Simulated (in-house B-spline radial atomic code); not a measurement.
Whole-atom quantities along the 48-electron series, configuration [Kr] 4d10 4f2. Computed with a radial B-spline atomic code at the basis-set limit: non-relativistic Hartree-Fock, average of the configuration, point nuclei.

This level leaves out relativity, spin-orbit splitting included, which matters for heavy ions.

```csv
ion,Z,E/Z² (Eh),Σ<r²> (bohr²),n(0)/Z³ (bohr⁻³),Lamb diamagnetic shielding (ppm),repulsion over attraction
Ra40+,88,-2.8604,3.3528,0.72041,9986.72,0.10519
Ac41+,89,?,?,?,?,?
Th42+,90,?,?,?,?,?
Pa43+,91,-2.8827,3.0506,0.72125,10373.1,0.10222
U44+,92,-2.8898,2.9591,0.72152,10501.9,0.10127
Np45+,93,-2.8969,2.8717,0.72179,10630.7,0.10033
Pu46+,94,?,?,?,?,?
Am47+,95,-2.9105,2.7084,0.7223,10888.3,0.098494
Cm48+,96,-2.9171,2.632,0.72255,11017.1,0.097601
Bk49+,97,-2.9236,2.5588,0.7228,11145.9,0.096723
Cf50+,98,-2.93,2.4887,0.72304,11274.6,0.095861
Es51+,99,-2.9363,2.4215,0.72328,11403.4,0.095012
Fm52+,100,-2.9425,2.357,0.72351,11532.2,0.094178
Md53+,101,-2.9486,2.2951,0.72374,11661,0.093357
```

Question: Fill in the row of Ac41+.

Answer: E/Z² (Eh): -2.868; Σ<r²> (bohr²): 3.2472; n(0)/Z³ (bohr⁻³): 0.7207; Lamb diamagnetic shielding (ppm): 10115.5; repulsion over attraction: 0.10419.

Question: Fill in the row of Th42+.

Answer: E/Z² (Eh): -2.8754; Σ<r²> (bohr²): 3.1465; n(0)/Z³ (bohr⁻³): 0.72098; Lamb diamagnetic shielding (ppm): 10244.3; repulsion over attraction: 0.1032.

Question: Fill in the row of Pu46+.

Answer: E/Z² (Eh): -2.9037; Σ<r²> (bohr²): 2.7882; n(0)/Z³ (bohr⁻³): 0.72205; Lamb diamagnetic shielding (ppm): 10759.5; repulsion over attraction: 0.099402.

Question: With what power of Z does the column «Σ<r²> (bohr²)» change over this range?

Answer: A fit of the logarithm of its size against log Z from Z = 88 to 101 has slope -2.75. Unscreened non-relativistic hydrogenic orbitals would give -2.

Timing: 14 timed runs behind this needed 0.05 to 0.09 s of wall time each (median 0.08 s), on one thread (processor not recorded).
